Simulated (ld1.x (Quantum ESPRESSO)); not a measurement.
**Scattering properties, PAW potential for Ge**

- Element: germanium (Ge)
- Generator: ld1.x (Quantum ESPRESSO) 7.5
- Type: PAW
- Functional: PBEsol
- Relativity: scalar-relativistic
- Frozen core: [Ne] 3s2
- Valence charge: 20
- Reference configuration: 3p6 3d10 4s2 4p1.5 (charge +0.5)
- Partial waves: 4s (bound): rcut 1.80, rcutus 2.00 bohr; 4s channel at -0.35 Ry: rcut 1.80, rcutus 2.00 bohr; 3p (bound): rcut 0.90, rcutus 1.00 bohr; 4p (bound): rcut 0.90, rcutus 1.00 bohr; 3d (bound): rcut 0.60, rcutus 0.80 bohr; 3d channel at -2 Ry: rcut 0.60, rcutus 0.80 bohr
- Local potential: all-electron potential smoothed inside 2.14 bohr (lloc = -1)
- Core correction: Bessel-smoothed model core inside 0.45 bohr
- Augmentation charge: PSQ, inside the norm-conserving radii

The phase is arctan(r·u′/u) with u = r·R(r), unwrapped; energies in Ry, scanned from -11 to 5 Ry. A pole is an energy at which the radial function vanishes at the test radius. The pseudo phase is shifted by a multiple of π to meet the all-electron one at the reference energy, and phase errors are pseudo minus all-electron; the curves can meet again beyond the range given. Levels narrower than the energy grid can be missing from the lists of poles. n/a: not evaluated, since a narrow level or a reset projector energy made the automatic matching unsafe.

| channel | radius (bohr) | reference energy (Ry) | poles, all-electron | poles, pseudo | unbroken range about the reference energy with phases within 0.05 rad | phase error 1 Ry above the reference energy (rad) |
| --- | --- | --- | --- | --- | --- | --- |
| s | 2.35 | -1.15 | 0.31 | 0.30 | below 3.6 | -0.000 |
| p | 2.35 | -0.54 | 1.58 | 1.59 | n/a | n/a |
| d | 2.35 | -2.47 | -2.42, 3.84 | -2.42, 3.93 | the whole range | -0.000 |

Phases in the d channel:

```json
{"E (Ry)": "-11.00", "all-electron": "1.441", "pseudo": "1.441"}
{"E (Ry)": "-10.76", "all-electron": "1.440", "pseudo": "1.440"}
{"E (Ry)": "-10.52", "all-electron": "1.438", "pseudo": "1.438"}
{"E (Ry)": "-10.28", "all-electron": "1.437", "pseudo": "1.437"}
{"E (Ry)": "-10.04", "all-electron": "1.435", "pseudo": "1.435"}
{"E (Ry)": "-9.80", "all-electron": "1.433", "pseudo": "1.433"}
{"E (Ry)": "-9.56", "all-electron": "1.431", "pseudo": "1.431"}
{"E (Ry)": "-9.32", "all-electron": "1.430", "pseudo": "1.430"}
{"E (Ry)": "-9.08", "all-electron": "1.428", "pseudo": "1.428"}
{"E (Ry)": "-8.84", "all-electron": "1.426", "pseudo": "1.426"}
{"E (Ry)": "-8.60", "all-electron": "1.424", "pseudo": "1.424"}
{"E (Ry)": "-8.36", "all-electron": "1.421", "pseudo": "1.421"}
{"E (Ry)": "-8.12", "all-electron": "1.419", "pseudo": "1.419"}
{"E (Ry)": "-7.88", "all-electron": "1.417", "pseudo": "1.417"}
{"E (Ry)": "-7.64", "all-electron": "1.414", "pseudo": "1.414"}
{"E (Ry)": "-7.40", "all-electron": "1.412", "pseudo": "1.412"}
{"E (Ry)": "-7.16", "all-electron": "1.409", "pseudo": "1.409"}
{"E (Ry)": "-6.92", "all-electron": "1.406", "pseudo": "1.406"}
{"E (Ry)": "-6.68", "all-electron": "1.403", "pseudo": "1.403"}
{"E (Ry)": "-6.44", "all-electron": "1.400", "pseudo": "1.400"}
{"E (Ry)": "-6.20", "all-electron": "1.396", "pseudo": "1.396"}
{"E (Ry)": "-5.96", "all-electron": "1.393", "pseudo": "1.393"}
{"E (Ry)": "-5.72", "all-electron": "1.389", "pseudo": "1.389"}
{"E (Ry)": "-5.48", "all-electron": "1.385", "pseudo": "1.385"}
{"E (Ry)": "-5.24", "all-electron": "1.380", "pseudo": "1.380"}
{"E (Ry)": "-5.00", "all-electron": "1.375", "pseudo": "1.375"}
{"E (Ry)": "-4.76", "all-electron": "1.370", "pseudo": "1.370"}
{"E (Ry)": "-4.52", "all-electron": "1.364", "pseudo": "1.364"}
{"E (Ry)": "-4.28", "all-electron": "1.357", "pseudo": "1.357"}
{"E (Ry)": "-4.04", "all-electron": "1.350", "pseudo": "1.350"}
{"E (Ry)": "-3.80", "all-electron": "1.342", "pseudo": "1.342"}
{"E (Ry)": "-3.56", "all-electron": "1.332", "pseudo": "1.332"}
{"E (Ry)": "-3.32", "all-electron": "1.319", "pseudo": "1.319"}
{"E (Ry)": "-3.08", "all-electron": "1.302", "pseudo": "1.302"}
{"E (Ry)": "-2.84", "all-electron": "1.270", "pseudo": "1.270"}
{"E (Ry)": "-2.60", "all-electron": "1.136", "pseudo": "1.136"}
{"E (Ry)": "-2.36", "all-electron": "-1.704", "pseudo": "-1.704"}
{"E (Ry)": "-2.12", "all-electron": "-1.803", "pseudo": "-1.803"}
{"E (Ry)": "-1.88", "all-electron": "-1.837", "pseudo": "-1.837"}
{"E (Ry)": "-1.64", "all-electron": "-1.863", "pseudo": "-1.863"}
{"E (Ry)": "-1.40", "all-electron": "-1.888", "pseudo": "-1.888"}
{"E (Ry)": "-1.16", "all-electron": "-1.915", "pseudo": "-1.915"}
{"E (Ry)": "-0.92", "all-electron": "-1.947", "pseudo": "-1.947"}
{"E (Ry)": "-0.68", "all-electron": "-1.986", "pseudo": "-1.986"}
{"E (Ry)": "-0.44", "all-electron": "-2.035", "pseudo": "-2.035"}
{"E (Ry)": "-0.20", "all-electron": "-2.099", "pseudo": "-2.099"}
{"E (Ry)": "0.04", "all-electron": "-2.187", "pseudo": "-2.187"}
{"E (Ry)": "0.28", "all-electron": "-2.315", "pseudo": "-2.314"}
{"E (Ry)": "0.52", "all-electron": "-2.510", "pseudo": "-2.507"}
{"E (Ry)": "0.76", "all-electron": "-2.811", "pseudo": "-2.805"}
{"E (Ry)": "1.00", "all-electron": "-3.231", "pseudo": "-3.221"}
{"E (Ry)": "1.24", "all-electron": "-3.666", "pseudo": "-3.655"}
{"E (Ry)": "1.48", "all-electron": "-3.992", "pseudo": "-3.982"}
{"E (Ry)": "1.72", "all-electron": "-4.205", "pseudo": "-4.197"}
{"E (Ry)": "1.96", "all-electron": "-4.344", "pseudo": "-4.337"}
{"E (Ry)": "2.20", "all-electron": "-4.440", "pseudo": "-4.433"}
{"E (Ry)": "2.44", "all-electron": "-4.509", "pseudo": "-4.503"}
{"E (Ry)": "2.68", "all-electron": "-4.562", "pseudo": "-4.556"}
{"E (Ry)": "2.92", "all-electron": "-4.603", "pseudo": "-4.597"}
{"E (Ry)": "3.16", "all-electron": "-4.638", "pseudo": "-4.632"}
{"E (Ry)": "3.40", "all-electron": "-4.667", "pseudo": "-4.661"}
{"E (Ry)": "3.64", "all-electron": "-4.693", "pseudo": "-4.686"}
{"E (Ry)": "3.88", "all-electron": "-4.716", "pseudo": "-4.708"}
{"E (Ry)": "4.12", "all-electron": "-4.737", "pseudo": "-4.729"}
{"E (Ry)": "4.36", "all-electron": "-4.758", "pseudo": "-4.748"}
{"E (Ry)": "4.60", "all-electron": "-4.778", "pseudo": "-4.767"}
{"E (Ry)": "4.84", "all-electron": "-4.798", "pseudo": "-4.785"}
```

Cost: the calculation behind this took 2.6 s on one thread (processor not recorded).
